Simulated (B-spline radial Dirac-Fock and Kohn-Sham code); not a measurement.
# Elastic scattering of 779 eV positrons by neutral neptunium

The computed values come from a radial B-spline solver: relativistic (Dirac) partial waves in the static field of the Dirac-Fock atom, without polarisation or absorption potentials.

Input file task.json (cfg lists n, l and occupation; rrms is the nuclear radius in fm):

```json
{"items": [{
  "Z": 93,
  "q": 0,
  "cfg": [[1, 0, 2], [2, 0, 2], [2, 1, 6], [3, 0, 2], [3, 1, 6], [3, 2, 10], [4, 0, 2], [4, 1, 6], [4, 2, 10], [4, 3, 14], [5, 0, 2], [5, 1, 6], [5, 2, 10], [5, 3, 4], [6, 0, 2], [6, 1, 6], [6, 2, 1], [7, 0, 2]],
  "A": 237,
  "rrms": 5.7436,
  "do": "elastic",
  "energies": [[779.0, 1]],
  "theta": [0, 10, 20, 30, 40, 50, 60, 70, 80, 90, 100, 110, 120, 130, 140, 150, 160, 170, 180]
}]}
```

Run with: `python xray2_run.py task.json out`

```csv
θ (°),dσ/dΩ (Å²/sr)
0,103
10,7.99
20,1.11
30,0.391
40,0.184
50,0.102
60,0.0638
70,0.0433
80,0.0313
90,0.0239
100,0.0190
110,0.0156
120,0.0133
130,0.0116
140,0.0104
150,0.00962
160,0.00908
170,0.00877
180,0.00867
```

The total elastic cross section is 4.39 Å², the first transport cross section 0.366 Å² and the second, weighted with (3/2) sin²θ, 0.679 Å². The mean deflection is ⟨1 − cos θ⟩ = 0.0836, and 2.0 % of the collisions scatter beyond 90°.
